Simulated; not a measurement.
Question: Coulomb parameter of the 4d shell of the ruthenium ion Ru+ in the model configuration [Kr] 4d6 5s1, as a second difference U = [E(n + 1) + E(n - 1) - 2 E(n)] / (1)^2 with all orbitals relaxed. "Bare": the charge of the atom changes with n. "Screened": the 5s shell takes up the change at fixed total charge, which measures U(4d,4d) + U(5s,5s) - 2 U(4d,5s). Method: scalar-relativistic Kohn-Sham, PBE, spin-unpolarised, spherical densities, point nucleus; computed with a radial shooting solver on a logarithmic mesh with Libxc functionals. Estimate both.

Answer: U(bare) = 11.220 eV, U(screened by 5s) = 1.690 eV, against the Slater integral F0(4d,4d) = 15.827 eV with frozen orbitals.

Timing: 5 timed runs behind this needed 0.14 to 0.16 s of wall time each (median 0.15 s), on one thread (processor not recorded).
